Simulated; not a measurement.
The structure below was handed to an optimiser as a first guess. In(Me)3 (intended: SMILES [CH3][In]([CH3])[CH3]), bond C6-H7 stretched by 0.9 A.

```xyz
13

In    -0.0573     0.0034     0.0579
C     -1.5924    -1.6174    -0.1885
H     -1.2819    -2.3216    -0.9600
H     -2.5466    -1.1803    -0.4816
H     -1.7222    -2.1613     0.7463
C     -0.2015     1.8851    -1.1553
H      1.1874     1.9052    -2.5800
H     -0.0485     2.7490    -0.5095
H     -1.1843     1.9571    -1.6203
C      1.6472    -0.2700     1.4922
H      2.0046     0.6997     1.8360
H      2.4725    -0.7936     1.0101
H      1.3234    -0.8553     2.3530
```
Charge 0, spin multiplicity 1.

Level of theory: B3LYP (VWN5)/def2-TZVP with def2 ECPs, restricted.

After 10 energy evaluations the energy has fallen by 79.9 kcal/mol and the intended bonds are there. Against the start: Newly counted as bonds: C6–H7 (1.99 → 1.09 Å). The end point (C1): not proven a minimum (small imaginary modes left: 20i, 14i, 9i cm⁻¹).

Final geometry:
Distances (Å): In1–C2 2.190, In1–C6 2.190, In1–C10 2.190, C2–H3 1.093, C2–H4 1.090, C2–H5 1.090, C6–H7 1.092, C6–H8 1.091, C6–H9 1.090, C10–H11 1.090, C10–H12 1.093, C10–H13 1.090; angles (°): C2–In1–C6 120.4, C2–In1–C10 120.0, C6–In1–C10 119.6, In1–C2–H3 109.2, In1–C2–H4 111.0, In1–C2–H5 111.1, H3–C2–H4 108.0, H3–C2–H5 108.1, H4–C2–H5 109.3, In1–C6–H7 109.4, In1–C6–H8 110.3, In1–C6–H9 111.5, H7–C6–H8 107.7, H7–C6–H9 108.6, H8–C6–H9 109.2, In1–C10–H11 111.2, In1–C10–H12 109.2, In1–C10–H13 111.0, H11–C10–H12 108.1, H11–C10–H13 109.3, H12–C10–H13 108.0.

Bonds are judged by distance (1.2 times the sum of covalent radii, 1.32 for bridging hydrogen, 1.5 where pieces are held stiffly; atoms across a flat four-ring of two O, N, S or halogen bridges, and doubly bridged s-block atoms, are not joined).
